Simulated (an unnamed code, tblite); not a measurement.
Forces on cis-[VBr2(ox)2]2- (VC4Br2O8²⁻) at its PBE-D4/def2-SVP geometry. Total charge -2; doublet.

The xTB rows come from tblite. Single mean-field runs in def2-TZVP are fitted with def2-universal-jkfit. A multiply charged anion in the gas phase is held together partly by the finite basis. At PBE-D4/def2-TZVP the highest occupied level of the charge -2 doublet lies above zero (up to 1.75 eV). The electron is either unbound and held by the finite basis, or the level is raised by self-interaction error.

GFN1-xTB (tblite), largest force 2.26 eV/Å:

```xyz
15
positions Å, forces eV/Å
Br    0.530    1.220    2.994    0.054    0.044   -0.061
Br    0.612   -2.338    2.213   -0.077   -0.020   -0.047
C     1.130    1.799   -0.850   -1.574    0.071    0.386
C     2.343    0.838   -0.563    0.076   -1.682    1.176
C    -2.435   -0.748    0.145    0.546    1.074    1.664
C    -1.526   -1.411   -0.956    1.585   -0.081   -0.340
O     0.085    1.428   -0.169    1.766    0.769   -1.173
O     1.233    2.752   -1.618   -0.038   -0.583    0.556
O     3.450    0.970   -1.061   -0.550    0.043    0.227
O     1.984   -0.102    0.295    0.247    1.785   -1.173
O    -1.682   -0.192    1.079   -0.849   -1.196   -1.572
O    -3.656   -0.769    0.124    0.589   -0.082   -0.049
O    -2.010   -1.992   -1.924    0.307    0.319    0.673
O    -0.268   -1.249   -0.666   -2.148   -0.396   -0.564
V     0.210   -0.205    0.957    0.065   -0.064    0.298
```

GFN2-xTB (tblite), largest force 2.34 eV/Å:

```
Br -0.052 -0.467 -0.548
Br -0.132 0.647 -0.292
C -1.887 0.089 0.626
C 0.355 -1.799 1.272
C 0.341 1.119 1.901
C 1.964 -0.165 -0.273
O 2.031 0.478 -1.070
O -0.004 -0.854 0.633
O -0.939 0.023 0.284
O -0.365 1.887 -1.074
O -0.260 -1.275 -1.775
O 0.968 -0.052 -0.150
O 0.331 0.534 0.858
O -2.322 -0.193 -0.259
V -0.029 0.028 -0.132
```

PBE-D4/def2-TZVP (unnamed code), largest force 0.22 eV/Å:

```
Br 0.004 0.018 0.051
Br 0.015 -0.037 0.037
C 0.050 0.005 -0.008
C 0.020 0.073 -0.039
C -0.040 -0.053 -0.053
C -0.049 -0.006 0.012
O 0.093 0.162 -0.116
O -0.063 -0.083 0.089
O -0.133 -0.057 0.090
O 0.167 0.013 -0.067
O -0.180 0.000 0.006
O 0.162 0.028 0.043
O 0.101 0.046 0.081
O -0.145 -0.111 -0.123
V -0.001 0.001 -0.004
```

Wall time with 15 atoms in the input: PBE-D4/def2-TZVP single point in the unnamed code, 9 s on one NVIDIA H100 GPU, with 2 threads of AMD EPYC 7R13. The hosts and some GPUs were shared, and the unnamed code was a development build.
